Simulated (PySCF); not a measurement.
The aim was a calculation of Cl4Te, charge -1, doublet, geometry from GFN2-xTB (a state made from the parent by changing its charge; the spin is typed, not shown lowest) (all electrons, no relativity) (in this run its highest filled SCF level lies above zero, so its values depend strongly on the basis, on diffuse functions most of all) with SCAN/STO-3G in PySCF.

Here is a job for PySCF.
```python
from pyscf import gto, scf, dft

mol = gto.M(
    atom='''
Te    0.00024344   -0.00520567    0.19683257
Cl    1.52359952   -1.93354330   -0.20364566
Cl    1.93806377    1.52729837   -0.11262876
Cl   -0.45702114    0.57880750    0.10856508
Cl   -1.93843609   -1.51933676   -0.18840929
''',
    basis='sto-3g',
    charge=-1,
    spin=1,
    verbose=4,
)

mf = dft.UKS(mol)
mf.xc = 'scan'
mf.kernel()
mf.analyze()
```

Output, abridged:

```
PySCF version 2.14.0

[INPUT] verbose = 4
[INPUT] num. atoms = 5
[INPUT] num. electrons = 121
[INPUT] charge = -1
[INPUT] spin (= nelec alpha-beta = 2S) = 1
[INPUT] symmetry False subgroup None
[INPUT] Mole.unit = angstrom
[INPUT] Symbol           X                Y                Z      unit          X                Y                Z       unit  Magmom
[...]
nuclear repulsion = 1474.50511434745
number of shells = 31
number of NR pGTOs = 189
number of NR cGTOs = 63
basis = sto-3g
ecp = {}

******** <class 'pyscf.dft.uks.UKS'> ********
method = UKS
initial guess = minao
damping factor = 0
level_shift factor = 0
DIIS = <class 'pyscf.scf.diis.CDIIS'>
diis_start_cycle = 1
diis_space = 8
diis_damp = 0
SCF conv_tol = 1e-09
SCF conv_tol_grad = None
SCF max_cycles = 50
direct_scf = True
direct_scf_tol = 1e-13
number electrons alpha = 61  beta = 60
XC library pyscf.dft.libxc version 7.1.2
    S. Lehtola, C. Steigemann, M. J. T. Oliveira, and M. A. L. Marques,  SoftwareX 7, 1–5 (2018)
XC functionals = scan
    J. Sun, A. Ruzsinszky, and J. P. Perdew,  Phys. Rev. Lett. 115, 036402 (2015)
    J. Sun, A. Ruzsinszky, and J. P. Perdew,  Phys. Rev. Lett. 115, 036402 (2015)
radial grids:
    Treutler-Ahlrichs [JCP 102, 346 (1995); DOI:10.1063/1.469408] (M4) radial grids

becke partition: Becke, JCP 88, 2547 (1988); DOI:10.1063/1.454033
pruning grids: <function nwchem_prune>
grids dens level: 3
symmetrized grids: False
atomic radii adjust function: <function treutler_atomic_radii_adjust>
small_rho_cutoff = 0
Set gradient conv threshold to 3.16228e-05
tot grids = 97480
init E= -8356.85728058387

cycle= 1 E= -8351.15189881981  delta_E= 5.71  |g|= 0.209  |ddm|= 10.8
cycle= 2 E= -8351.1660481654  delta_E= -0.0141  |g|= 0.211  |ddm|= 4.96
cycle= 3 E= -8351.23714692807  delta_E= -0.0711  |g|= 0.0207  |ddm|= 2.02
cycle= 4 E= -8351.23780541165  delta_E= -0.000658  |g|= 0.0105  |ddm|= 0.295
cycle= 5 E= -8351.23802995795  delta_E= -0.000225  |g|= 0.000916  |ddm|= 0.111
cycle= 6 E= -8351.23803127891  delta_E= -1.32e-06  |g|= 9.56e-05  |ddm|= 0.0095
cycle= 7 E= -8351.23803128871  delta_E= -9.8e-09  |g|= 5.31e-05  |ddm|= 0.00141
cycle= 8 E= -8351.2380312938  delta_E= -5.09e-09  |g|= 1.49e-05  |ddm|= 0.000635
cycle= 9 E= -8351.23803129423  delta_E= -4.27e-10  |g|= 3.79e-07  |ddm|= 0.000139
Extra cycle  E= -8351.23803129418  delta_E= 4.73e-11  |g|= 2.06e-07  |ddm|= 8.58e-06
converged SCF energy = -8351.23803129418  <S^2> = 0.75063181  2S+1 = 2.0006317
**** SCF Summaries ****
[...]
Total Energy =                       -8351.238031294178654
[...]
spin_pop of  0 Te 3dz^2     0.00000
spin_pop of  0 Te 3dxz      0.00000
spin_pop of  0 Te 3dx2-y2    0.00000
spin_pop of  0 Te 4dxy      0.00186
spin_pop of  0 Te 4dyz      0.00030
spin_pop of  0 Te 4dz^2     0.00064
spin_pop of  0 Te 4dxz      0.00019
spin_pop of  0 Te 4dx2-y2    0.00011
spin_pop of  1 Cl 1s        0.00000
spin_pop of  1 Cl 2s        0.00003
spin_pop of  1 Cl 3s        0.01410
spin_pop of  1 Cl 2px       0.00009
spin_pop of  1 Cl 2py       0.00015
spin_pop of  1 Cl 2pz       0.00000
spin_pop of  1 Cl 3px       0.17458
spin_pop of  1 Cl 3py       0.28132
spin_pop of  1 Cl 3pz       0.00119
spin_pop of  2 Cl 1s        0.00000
spin_pop of  2 Cl 2s        0.00000
spin_pop of  2 Cl 3s        0.00145
spin_pop of  2 Cl 2px       0.00000
spin_pop of  2 Cl 2py       0.00002
spin_pop of  2 Cl 2pz       0.00000
spin_pop of  2 Cl 3px       0.00334
spin_pop of  2 Cl 3py       0.02293
spin_pop of  2 Cl 3pz       0.00046
spin_pop of  3 Cl 1s        0.00000
spin_pop of  3 Cl 2s        0.00022
spin_pop of  3 Cl 3s        0.00113
spin_pop of  3 Cl 2px       0.00001
spin_pop of  3 Cl 2py       0.00001
spin_pop of  3 Cl 2pz       0.00000
spin_pop of  3 Cl 3px       0.01673
spin_pop of  3 Cl 3py       0.02492
spin_pop of  3 Cl 3pz       0.01689
spin_pop of  4 Cl 1s        0.00000
spin_pop of  4 Cl 2s        0.00000
spin_pop of  4 Cl 3s        0.00146
spin_pop of  4 Cl 2px       0.00002
spin_pop of  4 Cl 2py       0.00000
spin_pop of  4 Cl 2pz       0.00000
spin_pop of  4 Cl 3px       0.02676
spin_pop of  4 Cl 3py       0.00008
spin_pop of  4 Cl 3pz      -0.00001
 ** Mulliken Spin Density (per atom)  **
spin density of  0 Te =      0.41209
spin density of  1 Cl =      0.47147
spin density of  2 Cl =      0.02821
spin density of  3 Cl =      0.05992
spin density of  4 Cl =      0.02832
 ** Mulliken pop alpha/beta on meta-lowdin orthogonal AOs **
 ** Mulliken pop       alpha | beta **
In total            61.00000 | 60.00000
 ** Mulliken atomic charges   ( Nelec_alpha | Nelec_beta ) **
charge of  0Te =      0.92191  (    25.74509     25.33300 )
charge of  1Cl =     -0.45353  (     8.96250      8.49103 )
charge of  2Cl =     -0.59214  (     8.81018      8.78197 )
charge of  3Cl =     -0.28408  (     8.67200      8.61208 )
charge of  4Cl =     -0.59216  (     8.81024      8.78192 )

WARN: System has nonzero charge -1; the dipole moment is origin-dependent.
Location of origin: [0. 0. 0.]

Dipole moment(X, Y, Z, Debye): -4.35700,  5.52952,  0.59189
```

Question: Find the mistake and give the fix.

Answer: Atom 4 was placed far too close to atom 1. The run ends without an error, but with the wrong result: -8351.23803 Eh against -8370.79091 Eh for the correct input (19.55 Eh). Signs: nuclear repulsion 1474.51 Eh in place of 988.98 Eh. Mend: move it back to a bonding distance.
```diff
-Cl   -0.45702114    0.57880750    0.10856508
+Cl   -1.52397184    1.94150491   -0.09739239
```
